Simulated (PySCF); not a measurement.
## `Cn1cc[n+](C)[c-]1->[Cu][Br]`, C5H8BrCuN2

Geometry:
| atom | x (Å) | y (Å) | z (Å) |
| --- | --- | --- | --- |
| Cu1 | 0.136 | -0.131 | -2.410 |
| C2 | 0.026 | -0.024 | -0.478 |
| N3 | 0.668 | 0.844 | 0.335 |
| C4 | 1.567 | 1.878 | -0.097 |
| C5 | 0.343 | 0.607 | 1.642 |
| C6 | -0.524 | -0.433 | 1.649 |
| N7 | -0.707 | -0.806 | 0.346 |
| C8 | -1.561 | -1.883 | -0.071 |
| H9 | 1.176 | 2.860 | 0.174 |
| H10 | 2.546 | 1.747 | 0.366 |
| H11 | 1.674 | 1.824 | -1.179 |
| H12 | 0.746 | 1.187 | 2.447 |
| H13 | -1.016 | -0.927 | 2.461 |
| H14 | -1.536 | -1.954 | -1.158 |
| H15 | -1.219 | -2.827 | 0.356 |
| H16 | -2.588 | -1.701 | 0.251 |
| Br17 | 0.268 | -0.262 | -4.635 |

The calculation used PySCF, GIAO PBE0/def2-SVP (def2-TZVP on Cu) magnetisability, rotational g tensor and spin-rotation constants, non-relativistic, gas phase. Geometry: GFN2-xTB.

The calculation is non-relativistic, which matters for the atoms heavier than Zn.

Problem. What are the magnetisability and the molar susceptibility?

Solution. Isotropic -1961 × 10⁻³⁰ J/T², or -118.1 × 10⁻⁶ cm³/mol; principal values -2310, -1799, -1773 × 10⁻³⁰ J/T², anisotropy 525 × 10⁻³⁰ J/T² (root of half the summed squared differences of the principal values). The susceptibility is in cgs units.

Problem. Split it along the inertial axes a, b, c into diamagnetic and paramagnetic parts about the centre of mass, with the quadrupole moment.

Solution. 
```
axis  χ (10⁻⁶ cm³/mol)  diamagnetic (10⁻⁶ cm³/mol)  paramagnetic (10⁻⁶ cm³/mol)  summed x² of all electrons (Å²)  quadrupole Θ (D Å)
   a            -106.8                      -745.2                        638.4                            621.5               -1.54
   b            -108.3                     -2716.9                       2608.6                            156.8              +13.06
   c            -139.1                     -3302.1                       3163.0                             18.9              -11.52
```
Anisotropies 2χaa − χbb − χcc = +33.9 and 2χbb − χaa − χcc = +29.3 × 10⁻⁶ cm³/mol. Θ is traceless in Buckingham's convention.

Problem. And the rotational g tensor?

Solution. 
| axis | rotational constant (GHz) | g | nuclear part | electronic part |
| --- | --- | --- | --- | --- |
| a | 2.0926 | -0.0117 | 0.6159 | -0.6276 |
| b | 0.4141 | -0.0037 | 0.5039 | -0.5075 |
| c | 0.3472 | +0.0043 | 0.5203 | -0.5160 |

Asymmetric top; isotopes 79Br, 12C, 63Cu, 1H, 14N; no vibrational averaging.

The PySCF run behind this (17 atoms in its input) took 79 s (wall time) on one thread of Arm Neoverse V1, with a peak memory of 1.4 GiB. The host was shared with other jobs, which can slow a run.
